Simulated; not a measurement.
A made-up structure of C2H2BO, doublet:

B1  (-0.833, 1.017, 0.031)
C2  (0.008, -1.167, -0.052)
C3  (0.179, 0.144, 0.009)
O4  (-0.037, -2.512, -0.112)
H5  (1.172, 0.602, 0.047)
H6  (-0.422, 2.090, 0.086)
(Å)

It is relaxed with PBE-D4/def2-SVP and then PBE0-D4/def2-TZVP. Atoms count as bonded within 1.22 times the sum of their covalent radii (H–H: 0.88 Å). The end point is not checked to be a true minimum.

**Question.** Does its bonding change? (Judge from chemistry; the calculation decides.)

**Answer.** The calculation gives: Yes. Formed: B1–C2; broken: none.

Where it ends: The first stage lowers the energy by 2.66 eV in 16 steps. It ends as C₂H₂BO ([O][C]1[BH][CH]1):
```tsv
atom	x (Å)	y (Å)	z (Å)
B1	-0.4812	0.8244	0.0286
C2	-0.1639	-0.7659	-0.0370
C3	0.7971	0.2225	0.0234
O4	-0.5826	-1.8812	-0.0938
H5	1.8783	0.1888	0.0402
H6	-1.3810	1.5854	0.0474
```

Labels in which every atom is bracketed show which atoms are joined, not bond orders.

For scale, one of the runs: PBE0-D4/def2-TZVP relaxation, 136 basis functions, launched by `dft run in.yaml --threads 2 --pin off --events-out ev --progress --plain --max-ram 4352MiB`. The run took about 9 s on 2 CPU threads of an AMD EPYC 9B45 (shared host).
